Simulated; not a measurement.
Relaxation of C$_{2}$H$_{10}$BN (14 atoms, charge 0, multiplicity 1), to a largest force component of 0.03 eV/Å in at most 50 steps.

Theory: RKS B3LYP-D4/def2-SVP.

```xyz
14
Properties=species:S:1:pos:R:3
B 0.057 -0.655 -0.456
N -0.060 0.029 2.198
H -0.912 0.108 2.755
H 0.725 0.212 2.824
C 1.382 0.021 -0.964
H 1.897 -0.678 -1.659
H 1.237 0.980 -1.492
H 2.087 0.177 -0.125
C -1.362 -0.152 -0.909
H -2.219 -0.705 -0.495
H -1.473 0.919 -0.656
H -1.425 -0.198 -2.014
H 0.161 -1.672 0.176
H 0.017 -0.961 1.896
```

**Question.** Where does it end, and by what steps?

**Answer.** It converged. The force dipped under the threshold on the way, but the program's further checks kept it going. After 20 steps the energy has fallen by 0.880 eV; H3 moved furthest, 1.48 Å. Joined: B1–N2 (2.74 → 1.68 Å).

```json
{"step": "0", "energy less start (eV)": "0.0000", "largest force component (eV/Å)": "0.677", "accepted": "yes"}
{"step": "1", "energy less start (eV)": "-0.0536", "largest force component (eV/Å)": "1.016", "accepted": "yes"}
{"step": "2", "energy less start (eV)": "-0.0809", "largest force component (eV/Å)": "2.040", "accepted": "yes"}
{"step": "3", "energy less start (eV)": "-0.2282", "largest force component (eV/Å)": "0.812", "accepted": "yes"}
{"step": "4", "energy less start (eV)": "-0.3326", "largest force component (eV/Å)": "1.012", "accepted": "yes"}
{"step": "5", "energy less start (eV)": "-0.5481", "largest force component (eV/Å)": "1.089", "accepted": "yes"}
{"step": "6", "energy less start (eV)": "-0.7148", "largest force component (eV/Å)": "1.114", "accepted": "yes"}
{"step": "7", "energy less start (eV)": "-0.7535", "largest force component (eV/Å)": "0.370", "accepted": "yes"}
{"step": "8", "energy less start (eV)": "-0.7728", "largest force component (eV/Å)": "0.307", "accepted": "yes"}
{"step": "9", "energy less start (eV)": "-0.7807", "largest force component (eV/Å)": "0.139", "accepted": "yes"}
{"step": "10", "energy less start (eV)": "-0.7910", "largest force component (eV/Å)": "0.105", "accepted": "yes"}
{"step": "11", "energy less start (eV)": "-0.8004", "largest force component (eV/Å)": "0.203", "accepted": "yes"}
{"step": "12", "energy less start (eV)": "-0.7837", "largest force component (eV/Å)": "1.038", "accepted": "no"}
{"step": "13", "energy less start (eV)": "-0.8155", "largest force component (eV/Å)": "0.169", "accepted": "yes"}
{"step": "14", "energy less start (eV)": "-0.8307", "largest force component (eV/Å)": "0.209", "accepted": "yes"}
{"step": "15", "energy less start (eV)": "-0.8423", "largest force component (eV/Å)": "0.557", "accepted": "yes"}
{"step": "16", "energy less start (eV)": "-0.8765", "largest force component (eV/Å)": "0.027", "accepted": "yes"}
{"step": "17", "energy less start (eV)": "-0.8636", "largest force component (eV/Å)": "0.628", "accepted": "no"}
{"step": "18", "energy less start (eV)": "-0.8795", "largest force component (eV/Å)": "0.086", "accepted": "yes"}
{"step": "19", "energy less start (eV)": "-0.8801", "largest force component (eV/Å)": "0.047", "accepted": "yes"}
{"step": "20", "energy less start (eV)": "-0.8802", "largest force component (eV/Å)": "0.001", "accepted": "yes"}
```

```xyz
14
Properties=species:S:1:pos:R:3
B 0.090 -0.650 -0.029
N -0.009 -0.199 1.583
H -0.186 0.806 1.670
H 0.861 -0.408 2.077
C 1.342 0.176 -0.636
H 1.493 -0.095 -1.696
H 1.190 1.274 -0.619
H 2.305 -0.028 -0.129
C -1.350 -0.290 -0.672
H -2.201 -0.809 -0.187
H -1.577 0.795 -0.657
H -1.374 -0.593 -1.733
H 0.299 -1.863 0.051
H -0.769 -0.693 2.056
```

Run time: 55 s on 2 threads of Arm Neoverse V1 (shared host), peak memory 0.21 GiB.
